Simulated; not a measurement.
All-electron atom: Nb+ in [Kr] 4d4.

Method: Dirac Kohn-Sham, BP86, spin-unpolarised, spherical densities, finite nucleus; open shells are shared between the two j in proportion to 2j + 1; Fermi nuclear charge, rms radius 4.324 fm; computed with a radial shooting solver on a logarithmic mesh with Libxc functionals.

Energy parts (hartree):
| part | energy |
|---|---|
| total | -3820.66208 |
| kinetic | 3954.80588 |
| electron-nucleus | -9216.41626 |
| Hartree | 1560.55106 |
| exchange-correlation | -119.60277 |

Orbitals (lengths in bohr, moments of r in powers of bohr; <r^-3> diverges for s and p1/2):
orbital,occ.,eigenvalue (hartree),<r^-3>
1s1/2,2,-691.2609,-
2s1/2,2,-96.87576,-
2p1/2,2,-88.92597,-
2p3/2,4,-85.40435,2211
3s1/2,2,-16.36234,-
3p1/2,2,-13.36929,-
3p3/2,4,-12.79897,362.7
3d3/2,4,-7.51352,52.18
3d5/2,6,-7.40736,49.86
4s1/2,2,-2.38591,-
4p1/2,2,-1.56221,-
4p3/2,4,-1.48513,49.06
4d3/2,1.6,-0.35104,3.126
4d5/2,2.4,-0.34491,2.955

The highest occupied level is 4d5/2 at -9.385 eV. Summed over all electrons, <r^2> = 39.88 bohr^2, which gives a Langevin (diamagnetic) susceptibility term of -31.6 x 10^-6 cm^3/mol. The electron density at the nucleus is 8.253e+04 e/bohr^3. For comparison, the ionisation energy in NIST's Atomic Spectra Database is 14.320 eV (semi-empirical). In exact Kohn-Sham theory the highest level is minus the ionisation energy, but local and semilocal functionals leave it too shallow, through self-interaction and a potential that decays too fast; potentials with the right tail come closer.

Beside tabulated values, note that spin-unpolarised runs miss the spin-polarisation part of the exchange energy of open shells.

The run behind this took 0.15 s on one thread (processor not recorded).
